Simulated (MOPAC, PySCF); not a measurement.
Series diradicals and antiaromatic rings, computed as singlets and as triplets. Isolated molecules, 0 K electronic values unless said otherwise. One relaxed conformer stands for each flexible species; it need not be the lowest. Strings in code marks are SMILES.

Quantity: adiabatic spin-state energy, in kJ/mol. HF references are unrestricted for open shells and restricted for singlets. Semi-empirical values (MOPAC) are differences of heats of formation.

Level 1: PBE/6-31G* // B3LYP-D3(BJ)/def2-TZVP (PySCF)
Level 2: SVWN5/6-31G* // B3LYP-D3(BJ)/def2-TZVP (PySCF)
Level 3: HF/STO-3G // B3LYP-D3(BJ)/def2-TZVP (PySCF)
Level 4: PM7 // B3LYP-D3(BJ)/def2-TZVP (MOPAC)

```
species                                             level 2  level 3  level 4
--------------------------------------------------  -------  -------  -------
`B1C=CC=C1`: multiplicity 3 minus multiplicity 1       87.3    26.19     90.2
`[CH2]S[CH2]`: multiplicity 3 minus multiplicity 1    140.7   -250.1     62.4
`C1=CC=C1`: multiplicity 3 minus multiplicity 1       32.47   -18.01    19.35
```

### Question
What does level 1 give for each?

### Answer

- `B1C=CC=C1`: multiplicity 3 minus multiplicity 1: 72.6
- `[CH2]S[CH2]`: multiplicity 3 minus multiplicity 1: 106.2
- `C1=CC=C1`: multiplicity 3 minus multiplicity 1: 18.79
